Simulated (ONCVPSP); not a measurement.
# Scattering properties, ONCV potential for cerium (Ce)

```json
{
 "Element": "cerium (Ce)",
 "Generator": "ONCVPSP 4.0.1",
 "Type": "optimised norm-conserving Vanderbilt (ONCV)",
 "Functional": "PBE",
 "Relativity": "fully relativistic",
 "Frozen core": "[Kr] 4d10 5s2",
 "Valence charge": "10",
 "Reference configuration": "4f1 5p6 5d2 6s1",
 "Partial waves": "6s: rc 3.60 bohr, ncon 5, nbas 8, qcut 2.3 1/bohr, 2 projectors, debl 3 Ha; 5p: rc 1.95 bohr, ncon 4, nbas 7, qcut 4.8 1/bohr, 3 projectors, debl 2.2 Ha; 5d: rc 3.30 bohr, ncon 4, nbas 9, qcut 4.1 1/bohr, 2 projectors, debl 1.2 Ha; 4f: rc 1.65 bohr, ncon 4, nbas 8, qcut 11.2 1/bohr, local",
 "Local potential": "the f channel",
 "Core correction": "Teter function, fcfact 3.25, rcfact 1.65"
}
```

Open shells are filled in proportion to 2j + 1.

The phase is arctan(r·R′/R) of the radial function R(r), unwrapped; energies in Ha, scanned from -2 to 5 Ha. A pole is an energy at which the radial function vanishes at the test radius. The pseudo phase is shifted by a multiple of π to meet the all-electron one at the reference energy, and phase errors are pseudo minus all-electron; the curves can meet again beyond the range given. Levels narrower than the energy grid can be missing from the lists of poles.

Q: For each channel, where are the poles, and over which energies does the pseudopotential scatter like the atom?

A:

```
channel  radius (bohr)  reference energy (Ha)  poles, all-electron            poles, pseudo  unbroken range about the reference energy with phases within 0.05 rad  phase error 1 Ha above the reference energy (rad)
      s           3.65                  -0.12    -1.42, 0.60, 3.10  -0.69, 0.58, 3.09, 4.58                                                            -0.6 to 1.2                                             -0.015
   p3/2           1.99                  -0.77                 0.53                     0.53                                                        the whole range                                             -0.000
   p1/2           1.99                  -0.87                 0.26               0.26, 2.99                                                              below 3.0                                             -0.000
   d5/2           3.34                  -0.08           0.20, 2.34               0.20, 2.35                                                              below 3.4                                             +0.000
   d3/2           3.34                  -0.08           0.19, 2.31               0.19, 2.32                                                              below 3.3                                             +0.000
   f7/2           1.68                  -0.13                 0.28                     0.33                                                            -0.4 to 0.5                                             +0.093
   f5/2           1.68                  -0.15                 0.26                     0.33                                                            -0.3 to 0.4                                             +0.101
```

Note: ghosts flagged at negative energy: s at -273.9 eV, s at -18.8 eV, d3/2 at -5970.2 eV; GHOST(+) flagged for p1/2 at 81.8 eV, p3/2 at 149.3 eV, d5/2 at 165.4 eV. A true bound ghost makes a file unfit for plane-wave use.

Phases in the f7/2 channel:

```
E (Ha)  all-electron  pseudo
 -1.98         1.159   1.192
 -1.80         1.129   1.165
 -1.62         1.090   1.133
 -1.44         1.040   1.090
 -1.26         0.973   1.031
 -1.08         0.875   0.946
 -0.90         0.720   0.808
 -0.72         0.451   0.557
 -0.54        -0.026   0.068
 -0.36        -0.646  -0.626
 -0.18        -1.097  -1.107
  0.00        -1.353  -1.355
  0.18        -1.509  -1.495
  0.36        -1.617  -1.586
  0.54        -1.702  -1.651
  0.72        -1.776  -1.703
  0.90        -1.847  -1.748
  1.08        -1.920  -1.788
  1.26        -2.003  -1.826
  1.44        -2.102  -1.865
  1.62        -2.227  -1.905
  1.80        -2.393  -1.948
  1.98        -2.615  -1.995
  2.16        -2.904  -2.050
  2.34        -3.236  -2.113
  2.52        -3.553  -2.189
  2.70        -3.809  -2.282
  2.88        -3.998  -2.397
  3.06        -4.136  -2.541
  3.24        -4.238  -2.719
  3.42        -4.316  -2.931
  3.60        -4.377  -3.167
  3.78        -4.426  -3.404
  3.96        -4.466  -3.618
  4.14        -4.500  -3.798
  4.32        -4.529  -3.943
  4.50        -4.555  -4.058
  4.68        -4.577  -4.150
  4.86        -4.597  -4.223
```

Cost: the ONCVPSP run behind this needed 8.1 s of wall time on one thread (processor not recorded).
